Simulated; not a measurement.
Reactions of `[F][GeH]([F])[Cl]`.

Calculated with an electronic-structure code (gas phase, PBE0-D4/def2-TZVP geometries, no zero-point term in ΔE). CCSD(T)/CBS is the MP2 limit (def2-TZVPP, def2-QZVPP) plus CCSD(T) − MP2 in def2-TZVPP, frozen cores. This one scheme is used for every species, atoms too. Functionals use def2-TZVPP. Open shells (•) are unrestricted, without spin–orbit coupling. Spin–orbit coupling would lower the free atoms: a little for Cl, F; clearly for Ge. def2 core potentials past Kr. Bonds to Ga, Ge, In are less sure, by a few kJ/mol each and by 10 to 20 or more in all where they break to atoms, as the def2 sets lack core-valence functions. Scalar relativity is left out up to krypton. One conformer a species, not always the lowest.

```json
{"reaction": "`[F][GeH]([F])[Cl]` → `[F][Ge][Cl]` + H–F", "HF/CBS(def2) (kJ/mol)": "123", "B2PLYP (kJ/mol)": "99"}
{"reaction": "`[F][GeH]([F])[Cl]` + `C[NH][AlH][O][SiH3]` → `C[NH][GeH]([F])[Cl]` + `[F][AlH][O][SiH3]`", "HF/CBS(def2) (kJ/mol)": "-52", "B2PLYP (kJ/mol)": "-53"}
{"reaction": "`[F][GeH]([F])[Cl]` + `COC(N)(F)F` → `[CH3][Ge]([F])([F])[Cl]` + `NC(O)(F)F`", "HF/CBS(def2) (kJ/mol)": "-87", "B2PLYP (kJ/mol)": "-97"}
{"reaction": "`[F][GeH]([F])[Cl]` + ethane → `C[CH2][GeH]([F])[Cl]` + H–F", "HF/CBS(def2) (kJ/mol)": "96", "B2PLYP (kJ/mol)": "76"}
{"reaction": "`[F][GeH]([F])[Cl]` → Cl• + 2 F• + Ge• + H•", "HF/CBS(def2) (kJ/mol)": "1158", "B2PLYP (kJ/mol)": "1605"}
{"reaction": "`[F][GeH]([F])[Cl]` + `[NH2][Ga]([NH2])[F]` → `[NH2][GeH]([F])[Cl]` + `[NH2][Ga]([F])[F]`", "HF/CBS(def2) (kJ/mol)": "-5", "B2PLYP (kJ/mol)": "-4"}
{"reaction": "`[F][GeH]([F])[Cl]` → F₂ + `[Cl][GeH]`", "HF/CBS(def2) (kJ/mol)": "831", "B2PLYP (kJ/mol)": "776"}
{"reaction": "`[F][GeH]([F])[Cl]` + `BC(C)([SiH3])C#N` → `N#[C][GeH]([F])[Cl]` + `BC(C)(F)[SiH3]`", "HF/CBS(def2) (kJ/mol)": "168", "B2PLYP (kJ/mol)": "154"}
{"reaction": "`[F][GeH]([F])[Cl]` + `C=C[SiH2]Cl` → `[F][Ge]([F])([Cl])[Cl]` + `C=C[SiH3]`", "HF/CBS(def2) (kJ/mol)": "40", "B2PLYP (kJ/mol)": "39"}
{"reaction": "`[F][GeH]([F])[Cl]` + `[OH][In]([Cl])[O][SiH3]` → `[F][GeH]([F])[O][SiH3]` + `[OH][In]([Cl])[Cl]`", "HF/CBS(def2) (kJ/mol)": "-79", "B2PLYP (kJ/mol)": "-62"}
```

(1) Give the CCSD(T)/CBS values in the same order. (An estimate is asked.)

Largest T1 diagnostic: 0.015, for `[OH][In]([Cl])[O][SiH3]`.

Answers

(1) The calculation gave: 99, -59, -102, 57, 1641, 0, 783, 156, 42, -59 kJ/mol.

Wall times of runs on species here (2 to 14 atoms): PBE0-D4/def2-TZVPP single point (25 runs), 0.15 to 7.5 s each on 2 to 4 threads; MP2/def2-QZVPP single point (20 runs), 3.7 to 86 s each on 2 to 4 threads, plus one NVIDIA H100 GPU for 2 of the runs; PBE0-D4/def2-TZVP relaxation (25 runs), 0.76 s to 3.7 min each on 2 to 4 threads, plus one NVIDIA H100 GPU for 2 of the runs; PBE0-D4/def2-TZVP vibrational analysis (21 runs), 1.2 s to 6.5 min each on 2 to 4 threads, plus one NVIDIA H100 GPU for one of the runs. They ran on various AMD EPYC, Arm Neoverse and Intel Xeon processors (where recorded). Some hosts and some GPUs were shared, so the times are rough. The program was a development build.
